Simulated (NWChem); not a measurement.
System: C$_{2}$H$_{4}$O$_{2}$Si; SMILES [SiH2]1OC=CO1

Output (shortened):

```
             Northwest Computational Chemistry Package (NWChem) 7.3.0
             --------------------------------------------------------

                             Geometry "geometry" -> ""
                             -------------------------

 Output coordinates in angstroms (scale by  1.889725989 to convert to a.u.)

  No.       Tag          Charge          X              Y              Z
 ---- ---------------- ---------- -------------- -------------- --------------
    1 C                    6.0000     0.00000000    -0.66807500     1.28036500
    2 C                    6.0000     0.00000000     0.66807500     1.28036500
    3 O                    8.0000     0.00000000     1.26230600     0.02007700
    4 Si                  14.0000     0.00000000     0.00000000    -1.10357700
    5 O                    8.0000     0.00000000    -1.26230600     0.02007700
    6 H                    1.0000     0.00000000    -1.34288400     2.12470300
    7 H                    1.0000     0.00000000     1.34288400     2.12470300
    8 H                    1.0000    -1.21532500     0.00000000    -1.95460400
    9 H                    1.0000     1.21532500     0.00000000    -1.95460400

 Effective nuclear repulsion energy (a.u.)     232.6877479529

  pbe96 is a nonlocal functional; adding pw91lda local functional.
                              NWChem Property Module
                              ----------------------

  itol2e modified to match energy
  convergence criterion.

                                 NWChem DFT Module
                                 -----------------

 Summary of "ao basis" -> "ao basis" (spherical)
 ------------------------------------------------------------------------------
       Tag                 Description            Shells   Functions and Types
 ---------------- ------------------------------  ------  ---------------------
 C                          pcsseg-1                 7       17   3s3p1d
 O                          pcsseg-1                 7       17   3s3p1d
 Si                         pcsseg-1                10       24   4s5p1d
 H                          pcsseg-1                 3        5   2s1p

  itol2e modified to match energy
  convergence criterion.

[...]

          -----------------------------------------
          Chemical Shielding Tensors (GIAO, in ppm)
          -----------------------------------------

                                NWChem CPHF Module
                                ------------------

  scftype          =     RHF
  nclosed          =       23
  nopen            =        0
  variables        =     2047
  # of vectors     =        3
  tolerance        = 0.10D-03
  level shift      = 0.00D+00
  max iterations   =       50
  max subspace     =       30

 SCF residual:    8.5657452724580152E-006

Iterative solution of linear equations
  No. of variables     2047
  No. of equations        3
  Maximum subspace       30
        Iterations       50
       Convergence  1.0D-04

   iter   nsub   residual    time
   ----  ------  --------  ---------
     1      3    6.50D-06      78.3

      Atom:    1  C
        Diamagnetic
    231.5530      0.0000     -0.0000
      0.0000    261.4463      3.0684
     -0.0000      3.0684    262.0023

        Paramagnetic
   -132.8702      0.0000     -0.0000
      0.0000   -195.3548     31.7198
     -0.0000     31.7198   -298.1863

        Total Shielding Tensor
     98.6827      0.0000     -0.0000
      0.0000     66.0915     34.7882
     -0.0000     34.7882    -36.1839

           isotropic =      42.8634
          anisotropy =      83.7289

          Principal Components and Axis System
                 1           2           3
               98.6827     76.8027    -46.8951

      1         1.0000     -0.0000      0.0000
      2         0.0000      0.9557     -0.2943
      3         0.0000      0.2943      0.9557

      Atom:    2  O
        Diamagnetic
    373.8797     -0.0000     -0.0000
     -0.0000    391.6099      3.9444
     -0.0000      3.9444    413.1394

        Paramagnetic
   -121.0340     -0.0000      0.0000
     -0.0000   -167.4363    -52.5194
      0.0000    -52.5194   -238.2655

        Total Shielding Tensor
    252.8457     -0.0000     -0.0000
     -0.0000    224.1736    -48.5749
     -0.0000    -48.5749    174.8739

           isotropic =     217.2977
          anisotropy =      55.0462

          Principal Components and Axis System
                 1           2           3
              253.9952    252.8457    145.0523

      1        -0.0000      1.0000      0.0000
      2         0.8522      0.0000      0.5232
      3        -0.5232     -0.0000      0.8522

      Atom:    3  Si
        Diamagnetic
    874.7528     -0.0000      0.0000
     -0.0000    882.3609     -0.0000
      0.0000     -0.0000    884.1720

        Paramagnetic
   -554.8663      0.0000      0.0000
      0.0000   -516.2076      0.0000
      0.0000      0.0000   -587.4688

        Total Shielding Tensor
    319.8865      0.0000      0.0000
      0.0000    366.1533      0.0000
      0.0000      0.0000    296.7032

           isotropic =     327.5810
          anisotropy =      57.8585

          Principal Components and Axis System
                 1           2           3
              366.1533    319.8865    296.7032

      1         0.0000      1.0000     -0.0000
      2         1.0000     -0.0000     -0.0000
      3         0.0000      0.0000      1.0000

      Atom:    4  H
        Diamagnetic
     21.3964      0.0000     -0.0000
      0.0000     30.7202     -7.9324
     -0.0000     -7.9324     37.6163

        Paramagnetic
      1.8563     -0.0000      0.0000
     -0.0000     -5.5458      8.5568
      0.0000      8.5568    -12.0567

[...]
```

Level: PBE/pcSseg-1, GIAO. Geometry: optimised at B3LYP/6-31G* (spherical d). NWChem prints the field gradient with the sign opposite to the second derivative of the potential. The output numbers the shielded atoms by their place in the input's list. The printed shielding anisotropy is the first printed principal value minus the mean of the other two.

Task: Write an input that gives this output.

Result: One answer among several that fit: the input that was run:
```
start job
memory heap 200 mb stack 900 mb global 1100 mb
geometry units angstroms noautosym nocenter noautoz
  C      0.000000    -0.668075     1.280365
  C      0.000000     0.668075     1.280365
  O      0.000000     1.262306     0.020077
  Si     0.000000     0.000000    -1.103577
  O      0.000000    -1.262306     0.020077
  H      0.000000    -1.342884     2.124703
  H      0.000000     1.342884     2.124703
  H     -1.215325     0.000000    -1.954604
  H      1.215325     0.000000    -1.954604
end
basis spherical
  * library pcsseg-1
end
dft
  xc xpbe96 cpbe96
  iterations 150
end
property
  shielding 5 1 3 4 6 8
  efieldgrad
end
task dft property
```
